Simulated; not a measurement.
`C[NH][ZnH]` + `FC(F)(F)S` → `CSC(F)(F)F` + `[NH2][ZnH]` at 400 K and 1 bar (substitution at a C–N bond).

Calculated with an electronic-structure code (gas phase, PBE0-D4/def2-TZVP geometries, no zero-point term in ΔE). CBS: MP2 limit from def2 TZ/QZ plus the TZ coupled-cluster correction, frozen cores. Scalar relativity is left out up to krypton. One conformer a species, not always the lowest.

```csv
species,CCSD(T)/CBS energy (Eh),H − E (kJ/mol),S (J/(mol·K))
`C[NH][ZnH]`,-1874.12279,180.7,329.0
`FC(F)(F)S`,-735.79424,86.2,330.1
`CSC(F)(F)F`,-775.05641,170.5,371.8
`[NH2][ZnH]`,-1834.88092,99.5,279.2
```

H − E and S are ideal-gas, rigid-rotor, harmonic terms from PBE0-D4/def2-TZVP, for one conformer and one mirror image of each species. 1 Eh = 2625.50 kJ/mol, R = 8.31446 J/(mol·K).

Problem. By hand: ΔE, ΔH, ΔS and ΔG.

Solution. ΔE = (-775.05641) + (-1834.88092) − (-1874.12279) − (-735.79424) = -0.02030 Eh = -53.3 kJ/mol. Δ(H − E) = 170.5 + 99.5 − 180.7 − 86.2 = 3.1, so ΔH = -50.2 kJ/mol. ΔS = 371.8 + 279.2 − 329.0 − 330.1 = -8.1 J/(mol·K). ΔG = -50.2 − 400 × (-8.1)/1000 = -47.0 kJ/mol.

Problem. By hand: the equilibrium constant, and the temperature at which ΔG would vanish if ΔH and ΔS stayed fixed.

Solution. log₁₀ K = −ΔG/(RT ln 10) = 6.1. ΔG = 0 at ΔH/ΔS = 6198 K, far beyond where these terms or the molecules hold.

The number of gas molecules stays the same, so ΔS is small and ΔH decides. A doubt of 5 kJ/mol in ΔE shifts log₁₀ K by 0.7 here. Other conformers and mirror images would add mixing entropy, several J/(mol·K) or more a flexible species. These are equilibria of isolated gas molecules and say nothing of rates. Largest T1 diagnostic: 0.016 (customary marks: 0.02 for closed shells, 0.045 for open ones).

Wall times of runs on species here (5 to 9 atoms): PBE0-D4/def2-TZVP relaxation (4 runs), 9 to 19 s each; PBE0-D4/def2-TZVP vibrational analysis (4 runs), 24 s to 1.9 min each. They ran on 2 to 4 threads of AMD EPYC 7B13 or Intel Xeon Platinum 8581C (where recorded). Some hosts were shared, so the times are rough. The program was a development build.
